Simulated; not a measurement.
`[SiH3][CH2][GeH2][SH]` → `[CH2]` (triplet) + `[SiH3][GeH2][SH]`  (formal loss of a carbene)

Calculated with an electronic-structure code (gas phase, PBE0-D4/def2-TZVP geometries, no zero-point term in ΔE). CBS: MP2 limit from def2 TZ/QZ plus the TZ coupled-cluster correction, frozen cores. This one scheme is used for every species. DFT in def2-TZVPP. B3LYP here is the variant with VWN-RPA as its local correlation; programs differ in this. Triplets are unrestricted, without spin–orbit coupling. For Ge outer-core shells are correlated without core-valence functions, which leaves a few kJ/mol of doubt a bond. Scalar relativity is left out up to krypton. Each species was taken in one conformer, which may not be the lowest.

```csv
level,ΔE (kJ/mol)
B3LYP-D4,442.5
ωB97M-V,459.3
```

What does CCSD(T)/CBS give? (An estimate is asked.)

Computed: +457.4 kJ/mol. The listed levels differ from it by -14.9, 1.9 kJ/mol.

Largest T1 diagnostic among the species: 0.012.

The D4 term adds +14.8 kJ/mol with B3LYP and +8.0 kJ/mol with PBE0; it sums over pairs of atoms, weighted by their polarisabilities, and B3LYP, whose exchange is more repulsive, gets the larger term. In def2-TZVPP, CCSD(T) changes the Hartree–Fock value by +141.7 kJ/mol (the triples alone add +12.1 kJ/mol) and MP2 changes it by +161.6 kJ/mol.

CCSD(T)/CBS has its own doubt, a few kJ/mol and more with outer-core shells, so smaller differences from it don't rank the levels.

Wall times of runs on species here (3 to 12 atoms): PBE0-D4/def2-TZVPP single point (3 runs), 0.5 to 4.4 s each; B3LYP-D4/def2-TZVPP single point (3 runs), 0.66 to 7 s each; PBE0-D4/def2-TZVP relaxation (3 runs), 2.4 to 41 s each; CCSD(T)/def2-TZVPP single point (3 runs), 1 s to 3.2 min each. They ran on 2 to 4 threads of various AMD EPYC and Intel Xeon processors. The hosts were shared with other jobs. The program was a development build.
